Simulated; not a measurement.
Born–Oppenheimer molecular dynamics of CH4BFO2SSi (11 atoms, charge 0, multiplicity 1). It starts at the highest image of a converged band. Of that band: The profile has 2 maxima (images 1, 4) with wells between them (image 2): this band takes more than one step, which may be the mechanism or a detour left from its start path. A structure lower than the first end lies on the path between it and the top, so the climb from that side starts below the end, which may itself be a saddle point or a shallow side well. Neighbouring images differ by up to 2.7 eV, so the band resolves the path poorly. A vibrational analysis at the climbing image gives one clearly imaginary mode, 1522i cm⁻¹: a first-order saddle point.

Theory: RKS B3LYP/cc-pVDZ.

| Item | Value |
| --- | --- |
| ensemble | NVE (velocity Verlet) |
| time step | 0.5 fs |
| steps asked | 99 |
| starting velocities drawn for | 300 K |
| seed | 9094 |

Frames 2.5 fs apart, positions in Å.

Velocities at 5.0 fs (Å/ps):

```
O 5.32 -0.17 -4.21
Si -1.88 -4.61 -0.98
B 2.79 0.46 1.12
C 2.78 1.53 0.24
F -1.04 3.24 0.91
S -0.73 3.78 1.98
O -4.45 -2.57 2.08
H -7.39 -12.94 -12.32
H 37.34 -12.12 7.78
H -4.85 1.94 -10.33
H -6.87 -9.66 -19.23
```

```xyz
11
Properties=species:S:1:pos:R:3 time_fs=5.0 energy_less_start_eV=0.057 T=252
O -0.716 -1.786 -0.572
Si 0.970 -1.136 -0.323
B 0.580 0.573 0.849
C 0.685 1.267 -0.596
F 0.542 2.564 -0.886
S -1.253 0.506 1.490
O 0.832 0.481 -1.543
H -1.306 -1.708 0.220
H 0.411 -2.706 -0.649
H 1.346 1.019 1.703
H -1.886 0.634 0.317
11
Properties=species:S:1:pos:R:3 time_fs=7.5 energy_less_start_eV=-0.079 T=369
O -0.704 -1.786 -0.582
Si 0.964 -1.148 -0.325
B 0.588 0.575 0.853
C 0.691 1.272 -0.594
F 0.540 2.571 -0.883
S -1.254 0.515 1.495
O 0.822 0.474 -1.540
H -1.321 -1.728 0.185
H 0.538 -2.715 -0.637
H 1.328 1.017 1.673
H -1.904 0.609 0.267
11
Properties=species:S:1:pos:R:3 time_fs=10.0 energy_less_start_eV=-0.512 T=741
O -0.694 -1.787 -0.591
Si 0.955 -1.162 -0.326
B 0.594 0.579 0.857
C 0.693 1.277 -0.589
F 0.538 2.575 -0.881
S -1.255 0.525 1.498
O 0.812 0.469 -1.539
H -1.332 -1.720 0.142
H 0.759 -2.687 -0.645
H 1.320 1.011 1.665
H -1.905 0.579 0.254
11
Properties=species:S:1:pos:R:3 time_fs=12.5 energy_less_start_eV=-1.376 T=1483
O -0.685 -1.787 -0.599
Si 0.941 -1.178 -0.326
B 0.598 0.583 0.859
C 0.693 1.281 -0.585
F 0.537 2.576 -0.879
S -1.256 0.535 1.500
O 0.804 0.466 -1.541
H -1.345 -1.677 0.102
H 1.103 -2.641 -0.683
H 1.339 1.010 1.696
H -1.880 0.544 0.291
11
Properties=species:S:1:pos:R:3 time_fs=15.0 energy_less_start_eV=-2.110 T=2112
O -0.675 -1.786 -0.607
Si 0.920 -1.195 -0.325
B 0.601 0.588 0.863
C 0.690 1.282 -0.582
F 0.537 2.573 -0.877
S -1.255 0.546 1.501
O 0.798 0.466 -1.542
H -1.358 -1.601 0.064
H 1.554 -2.568 -0.753
H 1.364 1.004 1.739
H -1.855 0.506 0.329
11
Properties=species:S:1:pos:R:3 time_fs=17.5 energy_less_start_eV=-2.154 T=2150
O -0.662 -1.786 -0.615
Si 0.895 -1.213 -0.322
B 0.605 0.594 0.869
C 0.685 1.280 -0.581
F 0.537 2.568 -0.876
S -1.251 0.556 1.503
O 0.794 0.469 -1.543
H -1.350 -1.505 0.021
H 2.025 -2.416 -0.836
H 1.365 0.981 1.758
H -1.857 0.467 0.314
11
Properties=species:S:1:pos:R:3 time_fs=20.0 energy_less_start_eV=-1.665 T=1731
O -0.648 -1.788 -0.625
Si 0.870 -1.231 -0.319
B 0.611 0.598 0.878
C 0.680 1.273 -0.583
F 0.537 2.560 -0.874
S -1.247 0.568 1.506
O 0.790 0.474 -1.544
H -1.316 -1.402 -0.025
H 2.401 -2.159 -0.899
H 1.346 0.946 1.752
H -1.876 0.433 0.272
11
Properties=species:S:1:pos:R:3 time_fs=22.5 energy_less_start_eV=-1.148 T=1287
O -0.635 -1.796 -0.636
Si 0.850 -1.246 -0.315
B 0.614 0.598 0.885
C 0.675 1.263 -0.585
F 0.539 2.551 -0.872
S -1.242 0.579 1.508
O 0.788 0.481 -1.543
H -1.266 -1.303 -0.064
H 2.620 -1.832 -0.933
H 1.334 0.915 1.751
H -1.880 0.412 0.264
11
Properties=species:S:1:pos:R:3 time_fs=25.0 energy_less_start_eV=-0.919 T=1090
O -0.627 -1.808 -0.651
Si 0.838 -1.257 -0.309
B 0.611 0.593 0.887
C 0.670 1.252 -0.586
F 0.540 2.541 -0.871
S -1.237 0.590 1.509
O 0.786 0.488 -1.543
H -1.208 -1.225 -0.101
H 2.663 -1.487 -0.937
H 1.350 0.897 1.774
H -1.863 0.411 0.307
11
Properties=species:S:1:pos:R:3 time_fs=27.5 energy_less_start_eV=-0.910 T=1083
O -0.625 -1.825 -0.669
Si 0.837 -1.260 -0.302
B 0.604 0.582 0.887
C 0.666 1.240 -0.583
F 0.542 2.531 -0.869
S -1.232 0.601 1.509
O 0.784 0.493 -1.545
H -1.155 -1.181 -0.139
H 2.538 -1.174 -0.915
H 1.375 0.886 1.797
H -1.848 0.424 0.354
11
Properties=species:S:1:pos:R:3 time_fs=30.0 energy_less_start_eV=-1.018 T=1173
O -0.629 -1.847 -0.691
Si 0.845 -1.255 -0.294
B 0.595 0.568 0.887
C 0.663 1.231 -0.576
F 0.543 2.521 -0.866
S -1.226 0.613 1.511
O 0.781 0.495 -1.550
H -1.126 -1.175 -0.173
H 2.279 -0.946 -0.879
H 1.382 0.871 1.787
H -1.864 0.444 0.350
11
Properties=species:S:1:pos:R:3 time_fs=32.5 energy_less_start_eV=-0.570 T=790
O -0.633 -1.872 -0.715
Si 0.858 -1.242 -0.284
B 0.585 0.550 0.888
C 0.660 1.224 -0.568
F 0.546 2.513 -0.863
S -1.219 0.625 1.515
O 0.777 0.494 -1.556
H -1.136 -1.202 -0.197
H 2.002 -0.844 -0.873
H 1.369 0.852 1.744
H -1.901 0.471 0.314
```

Of the whole run (50 fs, mean temperature of the second half 1302 K): The conserved energy stayed within 0.38 meV per atom of its start (net change -0.22 meV per atom), so the integration is sound. The system heated up, since it started high on the potential surface and ran downhill. A run of 0.05 ps of so small a system gives no equilibrium averages. The orbitals stay closed-shell, which can raise the energy where a bond breaks towards radicals; this wasn't checked here.

The run took 5.9 min on 2 threads of Intel(R) Xeon(R) Platinum 8488C (Sapphire Rapids), with other jobs on the host, peak memory 0.35 GiB.
